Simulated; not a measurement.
Reactions of Cl2GeH2S (`[SH][GeH]([Cl])[Cl]`).

Gas-phase electronic energies from the program, PBE0-D4/def2-TZVP geometries. CCSD(T)/CBS is the MP2 limit (def2-TZVPP, def2-QZVPP) plus CCSD(T) − MP2 in def2-TZVPP, frozen cores. This one scheme is used for every species, atoms too. Functionals use def2-TZVPP. Open shells (•) are unrestricted, without spin–orbit coupling. def2 core potentials past Kr. For Ge, In, Se outer-core shells are correlated without core-valence functions, so the limit isn't a true one: a few kJ/mol of doubt a bond, and 10 to 20 or more in all where bonds break to atoms. Scalar relativity is left out up to krypton. One conformer a species, not always the lowest.

| reaction | PBE0-D4 (kcal/mol) | HF/CBS(def2) (kcal/mol) | ωB97X-V (kcal/mol) | CCSD(T)/CBS(def2) (kcal/mol) |
| --- | --- | --- | --- | --- |
| `[SH][GeH]([Cl])[Cl]` + H₂O → `[OH][GeH]([Cl])[Cl]` + H₂S | 3.1 | -1.8 | 0.4 | 2.2 |
| `[SH][GeH]([Cl])[Cl]` + `C[O][In]([OH])[O]C(C)C` → `[OH][GeH]([Cl])[Cl]` + `C[O][In]([SH])[O]C(C)C` | -14.8 | -17.8 | -14.8 | -14.0 |
| `[SH][GeH]([Cl])[Cl]` + HCl → `[Cl][GeH]([Cl])[Cl]` + H₂S | -4.9 | -7.9 | -6.0 | -4.9 |
| `[SH][GeH]([Cl])[Cl]` + CH₄ → `[CH3][GeH]([SH])[Cl]` + HCl | 18.6 | 20.8 | 18.5 | 17.3 |
| `[SH][GeH]([Cl])[Cl]` + H₂Se → `[Cl][GeH]([Cl])[SeH]` + H₂S | -2.9 | -2.6 | -2.6 | -3.1 |
| `[SH][GeH]([Cl])[Cl]` + `F[C](F)F`• → `[SH][Ge]([Cl])[Cl]`• + `FC(F)F` | -29.7 | -22.7 | -27.8 | -29.1 |
| `[SH][GeH]([Cl])[Cl]` → `[SH][Ge]([Cl])[Cl]`• + H• | 78.6 | 66.1 | 83.8 | 85.4 |
| `[SH][GeH]([Cl])[Cl]` + H₂ → `[SH][GeH2][Cl]` + HCl | 12.3 | 9.3 | 12.1 | 12.1 |
| `[SH][GeH]([Cl])[Cl]` → `[Cl][GeH][Cl]`• + `[SH]`• | 78.7 | 54.1 | 80.7 | 82.3 |

Largest T1 diagnostic: 0.016, for `C[O][In]([OH])[O]C(C)C`.

Wall-clock times of runs on species here (2 to 19 atoms): PBE0-D4/def2-TZVPP single point (19 runs), 0.05 to 23 s each on 2 to 4 threads, plus one NVIDIA H100 GPU for 2 of the runs; PBE0-D4/def2-TZVP vibrational analysis (16 runs), 0.15 s to 2.7 min each on 2 to 4 threads, plus one NVIDIA H100 GPU for 2 of the runs. They ran on various AMD EPYC and Arm Neoverse processors (where recorded). Some hosts and some GPUs were shared, so the times are rough. The program was a development build.
